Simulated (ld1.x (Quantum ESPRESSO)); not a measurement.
# LDA (PZ) TM dataset for Os, non-relativistic all-electron reference.

Os, norm-conserving Troullier–Martins (Kleinman–Bylander form), made with ld1.x (Quantum ESPRESSO) 7.5 (LDA (PZ), non-relativistic). Core [Kr] 4d10, reference 4f14 5s2 5p6 5d6 6s1.5 6p0 (charge +0.5). Waves: 5s (bound): rc 1.55 bohr; 5p (bound): rc 1.75 bohr; 5d (bound): rc 1.45 bohr; 4f (bound): rc 0.50 bohr. Local part: all-electron potential smoothed inside 0.55 bohr (lloc = -2). Core correction: Bessel-smoothed model core, default radius (core density twice the valence density).

Occupied shells without a wave of their own: 6s. They enter only through the test configuration that unscreens the potential, and ld1.x also counts them in the model core charge.

All-electron outer shells of the reference configuration (LDA (PZ), non-relativistic, ld1.x):

| shell | level (eV) | outermost node (bohr) | outermost maximum (bohr) |
| --- | --- | --- | --- |
| 4p | -442.29 | 0.24 | 0.44 |
| 4d | -280.55 | 0.21 | 0.44 |
| 5s | -78.16 | 0.56 | 1.01 |
| 4f | -66.81 | – | 0.40 |
| 5p | -51.47 | 0.57 | 1.07 |
| 5d | -11.68 | 0.60 | 1.34 |
| 6s | -8.33 | 1.33 | 2.70 |
| 6p | -4.24 | 1.48 | 3.38 |

Question: Does the generator finish with these settings?

Answer: No. ld1.x (Quantum ESPRESSO) 7.5 stopped with "run_pseudo: Errors in PS-KS equation": the pseudo-atom solver did not find the valence states with the expected number of nodes, which is the usual sign of a ghost state. Before that it printed "Warning: n=2, l=0 expected 1 nodes, found 2".

Timing: the calculation behind this lasted 0.38 s of wall time on one thread (processor not recorded).
